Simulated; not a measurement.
Consider the cleavage of the B–Si bond: `B[SiH](S)[SiH2]C` + `FC1N[SiH2]1` → `BN1[SiH2]C1F` + `C[SiH2][SiH2]S`.

Isolated molecules relaxed with PBE0-D4/def2-TZVP; ΔE leaves out vibrations. CCSD(T)/CBS adds triple-zeta CCSD(T) − MP2 to the extrapolated MP2 energy (def2 sets, frozen cores). Functionals use def2-TZVPP. B3LYP here is the variant with VWN-RPA as its local correlation; programs differ in this. Each species was taken in one conformer, which may not be the lowest.

`B[SiH](S)[SiH2]C`:

Z-matrix (Å, degrees):
```
Si
S 1 2.161
Si 1 2.361 2 108.6
B 1 1.987 2 114.9 3 117.3
H 1 1.488 2 104.4 3 -116.3
H 2 1.344 1 94.3 3 -75.8
C 3 1.876 1 109.7 2 49.0
H 3 1.490 1 107.7 2 -71.3
H 3 1.492 1 110.6 2 171.1
H 4 1.197 1 121.2 2 -31.1
H 4 1.196 1 120.5 2 155.6
H 7 1.092 3 111.1 1 63.0
H 7 1.092 3 110.2 1 -57.0
H 7 1.092 3 110.8 1 -176.7
```

`FC1N[SiH2]1`:

Cartesian coordinates in Å:
```
F -0.837 1.803 0.528
C -0.599 0.647 -0.186
N 0.772 0.379 -0.452
Si 0.172 -0.867 0.546
H -1.305 0.615 -1.017
H 1.232 0.565 -1.327
H -0.130 -2.205 -0.019
H 0.695 -0.936 1.927
```

`BN1[SiH2]C1F`:

Z-matrix (Å, degrees):
```
Si
N 1 1.724
C 1 1.853 2 47.5
H 1 1.479 2 118.0 3 -110.4
H 1 1.477 2 117.7 3 105.9
B 2 1.397 1 156.2 3 177.3
F 3 1.370 1 120.1 2 103.1
H 3 1.089 1 126.2 2 -103.0
H 6 1.197 2 118.7 1 2.7
H 6 1.197 2 119.2 1 -176.9
```

`C[SiH2][SiH2]S`:

```xyz
12

C    -1.435    0.928   -0.738
Si   -0.409   -0.640   -0.719
Si    0.898   -0.733    1.218
S     2.162    1.005    1.307
H    -2.151    0.931    0.086
H    -1.990    1.020   -1.674
H    -0.790    1.803   -0.630
H     0.525   -0.667   -1.882
H    -1.277   -1.849   -0.810
H     0.072   -0.627    2.451
H     1.699   -1.986    1.300
H     2.698    0.815    0.089
```

```json
{"level": "PBE-D4", "ΔE (kJ/mol)": "-139.9", "difference from CCSD(T)/CBS": "8.7"}
{"level": "B3LYP-D4", "ΔE (kJ/mol)": "-152.3", "difference from CCSD(T)/CBS": "-3.7"}
{"level": "ωB97X-V", "ΔE (kJ/mol)": "-148.8", "difference from CCSD(T)/CBS": "-0.2"}
{"level": "ωB97M-V", "ΔE (kJ/mol)": "-152.5", "difference from CCSD(T)/CBS": "-3.9"}
{"level": "B2PLYP", "ΔE (kJ/mol)": "-155.6", "difference from CCSD(T)/CBS": "-7.0"}
{"level": "B3LYP", "ΔE (kJ/mol)": "-154.3", "difference from CCSD(T)/CBS": "-5.7"}
{"level": "HF/def2-TZVPP", "ΔE (kJ/mol)": "-161.5", "difference from CCSD(T)/CBS": "-12.9"}
{"level": "CCSD(T)/def2-TZVPP", "ΔE (kJ/mol)": "-151.3", "difference from CCSD(T)/CBS": "-2.7"}
{"level": "MP2/def2-QZVPP", "ΔE (kJ/mol)": "-155.0", "difference from CCSD(T)/CBS": "-6.4"}
{"level": "MP2/CBS(def2)", "ΔE (kJ/mol)": "-153.8", "difference from CCSD(T)/CBS": "-5.2"}
{"level": "CCSD(T)/CBS", "ΔE (kJ/mol)": "-148.6", "difference from CCSD(T)/CBS": "0"}
```

Largest T1 diagnostic among the species: 0.014.

From PBE to PBE0 (25 % exact exchange), in def2-TZVPP and without D4, ΔE moves by −3.0 kJ/mol. In def2-TZVPP, CCSD(T) changes the Hartree–Fock value by +10.2 kJ/mol (the triples alone add +0.6 kJ/mol) and MP2 changes it by +4.9 kJ/mol.

CCSD(T)/CBS has its own doubt, a few kJ/mol and more with outer-core shells, so smaller differences from it don't rank the levels.

Wall-clock times of runs on species here (8 to 14 atoms): PBE-D4/def2-TZVPP single point (4 runs), 2.2 to 4.2 s each; B3LYP-D4/def2-TZVPP single point (4 runs), 3.7 to 9.5 s each; B97M-V/def2-TZVPP single point (2 runs), 9.5 to 11 s each; wB97M-V/def2-TZVPP single point (4 runs), 9 to 22 s each; PBE0-D4/def2-TZVP relaxation (4 runs), 31 to 71 s each; PBE0-D4/def2-TZVP vibrational analysis (2 runs), 98 s to 2.6 min each. They ran on 2 to 4 threads of Arm Neoverse V1. The hosts were shared, so the times are rough. The program was a development build.
